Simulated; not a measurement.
Reactions of CH$_{5}$ClSi, SMILES `C[SiH2]Cl`.

Gas-phase electronic energies from the program, PBE0-D4/def2-TZVP geometries. CBS: MP2 limit from def2 TZ/QZ plus the TZ coupled-cluster correction, frozen cores. This one scheme is used for every species, atoms too. Functionals use def2-TZVPP. No spin–orbit coupling; open shells (•) take unrestricted orbitals. Spin–orbit coupling would lower the free atoms: a little for Cl. Elements past krypton have def2 core potentials. Bonds to Br, Ga, Ge, Se, Sn, Zn are less sure, by a few kJ/mol each and by 10 to 20 or more in all where they break to atoms, as the def2 sets lack core-valence functions. Scalar relativity is left out up to krypton. One conformer a species, not always the lowest.

```tsv
reaction	CCSD(T)/CBS(def2) (eV)
`C[SiH2]Cl` + `C[SiH2]F` → `C[SiH2][SiH](C)F` + HCl	1.16
`C[SiH2]Cl` + Cl• → `[CH2][SiH2]Cl`• + HCl	0.07
`C[SiH2]Cl` + `C=N` → `C=N[SiH2]Cl` + CH₄	-0.52
`C[SiH2]Cl` + `[SH][GaH2]` → `C[SiH2][S][GaH2]` + HCl	?
`C[SiH2]Cl` + `[NH2][Ge][Br]` → `C[SiH](N)Cl` + `[GeH][Br]`	?
`C[SiH2]Cl` + `N[Si](F)(F)Cl` → `F[Si](F)(Cl)N[SiH2]Cl` + CH₄	-0.68
`C[SiH2]Cl` + `[ZnH][O][GeH3]` → `C[SiH2][O][ZnH]` + `[Cl][GeH3]`	?
`C[SiH2]Cl` + `C=N[SiH](S)S` → `C=N[SiH](C)Cl` + `S[SiH2]S`	-0.11
`C[SiH2]Cl` + `[SH][SnH3]` → `C[SiH2][SnH2][SH]` + HCl	0.68
`C[SiH2]Cl` + `C[SeH]` → `C[Se][SiH2]Cl` + CH₄	-0.71
```

(1) Fill in the missing values. (Estimate.)

Largest T1 diagnostic: 0.016, for `[ZnH][O][GeH3]`.

Answers

(1) The program gave: `C[SiH2]Cl` + `[SH][GaH2]` → `C[SiH2][S][GaH2]` + HCl: +0.35 eV; `C[SiH2]Cl` + `[NH2][Ge][Br]` → `C[SiH](N)Cl` + `[GeH][Br]`: +0.30 eV; `C[SiH2]Cl` + `[ZnH][O][GeH3]` → `C[SiH2][O][ZnH]` + `[Cl][GeH3]`: -0.54 eV.

Wall-clock times of runs on species here (2 to 14 atoms): PBE0-D4/def2-TZVPP single point (25 runs), 0.2 to 8.5 s each on 2 to 4 threads, plus one NVIDIA H100 GPU for one of the runs; PBE0-D4/def2-TZVP vibrational analysis (22 runs), 1.5 s to 3.3 min each on 2 to 4 threads, plus one NVIDIA H100 GPU for 4 of the runs. They ran on various AMD EPYC, Arm Neoverse and Intel Xeon processors (where recorded). Some hosts and some GPUs were shared, and the program was a development build.
